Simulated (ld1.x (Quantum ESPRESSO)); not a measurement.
Cutoff test, H, PAW

ld1.x (Quantum ESPRESSO) 7.5 input, shortened:

```
&input
   title='H', zed=1., rel=0, dft='PBE', iswitch=3,
   config='1s1'
 /
 &inputp
   pseudotype=3, lpaw=.true., tm=.true., lloc=-1, rcloc=0.65,
   nlcc=.false.,
   which_augfun='GAUSS', rmatch_augfun=0.60
 /
2
1S  1  0   1.00   0.00  0.55  0.70  0.0
1S  1  0   0.00   0.05  0.55  0.70  0.0
 &test
   configts(1)='1s1'
 /
```

The pseudo-atom Hamiltonian at the reference potential is diagonalised in spherical Bessel functions j_l(qr) that vanish at 20 bohr, with q² up to the cutoff. All-electron valence levels (Ry): 1s -0.4772.

Task: How do the lowest levels (Ry) of each channel move with the cutoff, and are there ghosts?

Result:

```json
{"cutoff (Ry)": "8", "s #1": "-0.4174", "p #1": "0.0294", "p #2": "0.1001", "d #1": "0.0773", "f #1": "0.1194", "Σ f·Δε (mRy)": "59.8"}
{"cutoff (Ry)": "12", "s #1": "-0.4407", "p #1": "0.0294", "p #2": "0.1001", "d #1": "0.0773", "f #1": "0.1194", "Σ f·Δε (mRy)": "36.4"}
{"cutoff (Ry)": "18", "s #1": "-0.4578", "p #1": "0.0294", "p #2": "0.1000", "d #1": "0.0773", "f #1": "0.1194", "Σ f·Δε (mRy)": "19.4"}
{"cutoff (Ry)": "25", "s #1": "-0.4657", "p #1": "0.0294", "p #2": "0.1000", "d #1": "0.0773", "f #1": "0.1194", "Σ f·Δε (mRy)": "11.5"}
{"cutoff (Ry)": "40", "s #1": "-0.4740", "p #1": "0.0294", "p #2": "0.1000", "d #1": "0.0773", "f #1": "0.1194", "Σ f·Δε (mRy)": "3.2"}
{"cutoff (Ry)": "50", "s #1": "-0.4758", "p #1": "0.0294", "p #2": "0.1000", "d #1": "0.0773", "f #1": "0.1194", "Σ f·Δε (mRy)": "1.4"}
{"cutoff (Ry)": "60", "s #1": "-0.4765", "p #1": "0.0294", "p #2": "0.1000", "d #1": "0.0773", "f #1": "0.1194", "Σ f·Δε (mRy)": "0.7"}
{"cutoff (Ry)": "80", "s #1": "-0.4770", "p #1": "0.0294", "p #2": "0.1000", "d #1": "0.0773", "f #1": "0.1194", "Σ f·Δε (mRy)": "0.2"}
{"cutoff (Ry)": "400", "s #1": "-0.4772", "p #1": "0.0294", "p #2": "0.1000", "d #1": "0.0773", "f #1": "0.1194", "Σ f·Δε (mRy)": "0.0"}
```

Result: no extra level below or beside the all-electron valence levels (s, p, d, f tested); 10 mRy is reached at 30 Ry and 1 mRy at 60 Ry.

The run behind this needed 0.43 s of wall time on one thread (processor not recorded).
